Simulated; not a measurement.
Born–Oppenheimer molecular dynamics of AlBrFH2N (6 atoms, charge 0, multiplicity 1). It starts at the highest image of a converged band, a first-order saddle point between two minima.

Level of theory: RKS PBE0-D4/def2-SVP.

```yaml
ensemble: NVE (velocity Verlet)
time_step: 0.5 fs
steps_asked: 200
starting_velocities_drawn_for: 100 K
seed: 8218
```

Frames 5 fs apart, positions in Å, forces in eV/Å.

Velocities at 40 fs (Å/ps):

```
N 0.36 0.80 -0.94
Al -1.00 -1.69 -0.71
F 1.05 0.44 1.57
Br 0.12 0.44 -0.07
H 22.32 7.01 6.70
H -29.52 -16.44 1.32
```

```xyz
6
Properties=species:S:1:pos:R:3:forces:R:3 time_fs=40 energy_less_start_eV=-0.051 T=198
N -0.240 0.964 -0.025 -0.27 0.26 -0.04
Al 0.318 -0.701 0.057 -0.08 -0.25 -0.12
F 1.775 -1.016 0.786 -0.10 -0.18 0.02
Br -0.897 -2.411 -0.793 0.30 0.15 0.08
H -0.653 1.416 0.784 0.21 0.12 0.12
H -0.684 1.358 -0.848 -0.06 -0.11 -0.07
6
Properties=species:S:1:pos:R:3:forces:R:3 time_fs=45 energy_less_start_eV=-0.101 T=296
N -0.241 0.970 -0.032 -0.24 -0.16 -0.02
Al 0.313 -0.710 0.053 0.23 0.10 0.14
F 1.779 -1.015 0.793 -0.38 -0.11 -0.12
Br -0.896 -2.409 -0.793 0.21 0.06 0.00
H -0.515 1.465 0.818 0.20 0.08 -0.30
H -0.825 1.258 -0.816 -0.03 0.03 0.29
6
Properties=species:S:1:pos:R:3:forces:R:3 time_fs=50 energy_less_start_eV=-0.156 T=402
N -0.246 0.972 -0.039 -0.11 -0.77 -0.19
Al 0.310 -0.718 0.051 0.38 0.47 0.31
F 1.778 -1.015 0.800 -0.47 -0.07 -0.19
Br -0.894 -2.406 -0.793 0.11 -0.02 -0.06
H -0.334 1.541 0.798 0.05 0.18 -0.24
H -0.978 1.165 -0.723 0.03 0.22 0.37
6
Properties=species:S:1:pos:R:3:forces:R:3 time_fs=55 energy_less_start_eV=-0.234 T=553
N -0.253 0.963 -0.048 -0.18 -0.48 0.23
Al 0.311 -0.722 0.051 0.30 0.59 0.28
F 1.772 -1.016 0.804 -0.32 -0.06 -0.15
Br -0.892 -2.403 -0.794 0.04 -0.05 -0.08
H -0.136 1.644 0.708 0.05 -0.19 -0.45
H -1.123 1.123 -0.554 0.11 0.20 0.16
6
Properties=species:S:1:pos:R:3:forces:R:3 time_fs=60 energy_less_start_eV=-0.291 T=664
N -0.264 0.946 -0.054 -0.44 -0.09 0.21
Al 0.313 -0.721 0.053 0.00 0.40 0.09
F 1.762 -1.018 0.806 0.01 -0.07 -0.04
Br -0.890 -2.401 -0.794 0.02 -0.04 -0.04
H 0.076 1.715 0.524 -0.01 -0.22 -0.25
H -1.232 1.124 -0.337 0.43 0.03 0.03
6
Properties=species:S:1:pos:R:3:forces:R:3 time_fs=65 energy_less_start_eV=-0.280 T=641
N -0.280 0.926 -0.057 0.40 0.26 0.34
Al 0.316 -0.717 0.057 -0.34 0.00 -0.11
F 1.752 -1.021 0.807 0.34 -0.10 0.06
Br -0.888 -2.399 -0.795 0.02 -0.05 0.02
H 0.273 1.724 0.275 -0.43 -0.30 -0.16
H -1.267 1.141 -0.120 0.00 0.19 -0.15
6
Properties=species:S:1:pos:R:3:forces:R:3 time_fs=70 energy_less_start_eV=-0.197 T=480
N -0.292 0.912 -0.053 0.06 0.45 0.11
Al 0.316 -0.713 0.059 -0.51 -0.43 -0.13
F 1.746 -1.026 0.809 0.48 -0.11 0.07
Br -0.886 -2.397 -0.796 0.03 -0.09 0.06
H 0.380 1.677 -0.008 -0.50 0.09 0.14
H -1.264 1.195 0.067 0.43 0.10 -0.25
6
Properties=species:S:1:pos:R:3:forces:R:3 time_fs=75 energy_less_start_eV=-0.119 T=330
N -0.300 0.904 -0.049 0.51 0.67 -0.14
Al 0.312 -0.712 0.061 -0.36 -0.58 0.05
F 1.746 -1.031 0.812 0.32 -0.10 -0.04
Br -0.884 -2.395 -0.796 0.03 -0.17 0.05
H 0.372 1.640 -0.258 -0.29 0.13 0.25
H -1.202 1.278 0.200 -0.21 0.06 -0.16
6
Properties=species:S:1:pos:R:3:forces:R:3 time_fs=80 energy_less_start_eV=-0.058 T=212
N -0.303 0.909 -0.046 0.08 1.06 -0.18
Al 0.304 -0.716 0.063 -0.06 -0.28 0.27
F 1.750 -1.038 0.815 0.02 -0.07 -0.19
Br -0.881 -2.394 -0.796 -0.02 -0.28 0.01
H 0.295 1.629 -0.453 -0.05 -0.06 0.25
H -1.151 1.360 0.287 0.04 -0.36 -0.16
6
Properties=species:S:1:pos:R:3:forces:R:3 time_fs=85 energy_less_start_eV=-0.028 T=153
N -0.302 0.930 -0.046 0.32 0.12 -0.18
Al 0.296 -0.723 0.067 0.14 0.36 0.36
F 1.754 -1.046 0.815 -0.25 -0.05 -0.28
Br -0.879 -2.393 -0.797 -0.08 -0.38 -0.04
H 0.208 1.616 -0.591 0.12 0.11 0.11
H -1.117 1.376 0.347 -0.26 -0.16 0.03
6
Properties=species:S:1:pos:R:3:forces:R:3 time_fs=90 energy_less_start_eV=-0.007 T=113
N -0.297 0.954 -0.049 0.32 -0.35 -0.07
Al 0.289 -0.726 0.074 0.24 0.87 0.28
F 1.755 -1.054 0.811 -0.36 -0.05 -0.28
Br -0.877 -2.394 -0.797 -0.13 -0.42 -0.05
H 0.135 1.617 -0.691 -0.13 -0.01 0.31
H -1.119 1.346 0.397 0.07 -0.05 -0.20
6
Properties=species:S:1:pos:R:3:forces:R:3 time_fs=95 energy_less_start_eV=0.001 T=99
N -0.286 0.971 -0.053 0.17 -0.86 0.31
Al 0.284 -0.722 0.084 0.23 0.99 0.04
F 1.751 -1.063 0.804 -0.32 -0.05 -0.19
Br -0.875 -2.396 -0.798 -0.11 -0.35 0.00
H 0.049 1.633 -0.737 0.08 0.20 -0.01
H -1.122 1.306 0.410 -0.04 0.07 -0.15
```

Of the whole run (100 fs, mean temperature of the second half 350 K): The conserved energy stayed within 0.013 meV per atom of its start (net change 0.0047 meV per atom), so the integration is sound. The kinetic energy rose, since the run started high on the potential surface and went downhill. A run of 0.1 ps of so small a system gives no equilibrium averages. The orbitals stay closed-shell, which can raise the energy where a bond breaks towards radicals; this wasn't checked here.

Run time: 4.1 min on 2 threads of AMD EPYC 9R14 (Zen 4), with other jobs on the host, peak memory 0.2 GiB.
